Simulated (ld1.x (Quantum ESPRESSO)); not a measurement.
## Logarithmic derivatives: Br (Z = 35), PAW

```json
{
  "Element": "bromine (Br)",
  "Generator": "ld1.x (Quantum ESPRESSO) 7.5",
  "Type": "PAW",
  "Functional": "LDA (PZ)",
  "Relativity": "fully relativistic",
  "Frozen core": "[Ne]",
  "Valence charge": "25",
  "Reference configuration": "3s2 3p6 3d10 4s2 4p3 (charge +2)",
  "Partial waves": "3s (bound): rcut 0.75, rcutus 0.80 bohr; 4s (bound): rcut 0.75, rcutus 0.80 bohr; 3p (bound): rcut 0.75, rcutus 0.85 bohr; 4p (bound): rcut 0.75, rcutus 0.85 bohr; 3d (bound): rcut 0.80, rcutus 1.10 bohr; 3d channel at -4.15 Ry: rcut 0.80, rcutus 1.10 bohr",
  "Local potential": "all-electron potential smoothed inside 1.26 bohr (lloc = -1)",
  "Core correction": "Bessel-smoothed model core inside 0.55 bohr",
  "Augmentation charge": "BESSEL, radius 0.60 bohr"
}
```

Open shells are filled in proportion to 2j + 1 (rel_dist='average').

The phase is arctan(r·u′/u) with u = r·R(r), unwrapped; energies in Ry, scanned from -21 to 5 Ry. A pole is an energy at which the radial function vanishes at the test radius. The pseudo phase is shifted by a multiple of π to meet the all-electron one at the reference energy, and phase errors are pseudo minus all-electron; the curves can meet again beyond the range given. Levels narrower than the energy grid can be missing from the lists of poles.

Task: For each channel, where are the poles, and over which energies does the pseudopotential scatter like the atom?

Result:

```tsv
channel	radius (bohr)	reference energy (Ry)	poles, all-electron	poles, pseudo	unbroken range about the reference energy with phases within 0.05 rad	phase error 1 Ry above the reference energy (rad)
s	1.40	-3.09	-19.10	-19.10	the whole range	+0.000
p1/2	1.40	-2.12	-14.70	-14.70	the whole range	+0.000
p3/2	1.40	-2.07	-14.17	-14.17	the whole range	+0.000
d3/2	1.40	-6.74	-6.41	-6.41	the whole range	+0.000
d5/2	1.40	-6.66	-6.32	-6.32	the whole range	+0.000
```

The ghost test of this file was not conclusive.

Phases in the d3/2 channel:

```csv
E (Ry),all-electron,pseudo
-21.00,1.405,1.405
-19.80,1.399,1.399
-18.60,1.393,1.393
-17.40,1.385,1.386
-16.20,1.377,1.377
-15.00,1.367,1.367
-13.80,1.356,1.356
-12.60,1.342,1.342
-11.40,1.323,1.323
-10.20,1.297,1.297
-9.00,1.252,1.252
-7.80,1.117,1.117
-6.60,-1.442,-1.442
-5.40,-1.771,-1.771
-4.20,-1.852,-1.852
-3.00,-1.922,-1.922
-1.80,-2.010,-2.010
-0.60,-2.147,-2.147
0.60,-2.405,-2.404
1.80,-2.951,-2.946
3.00,-3.719,-3.711
4.20,-4.181,-4.175
```

Timing: the run behind this needed 2.7 s of wall time on one thread (processor not recorded).
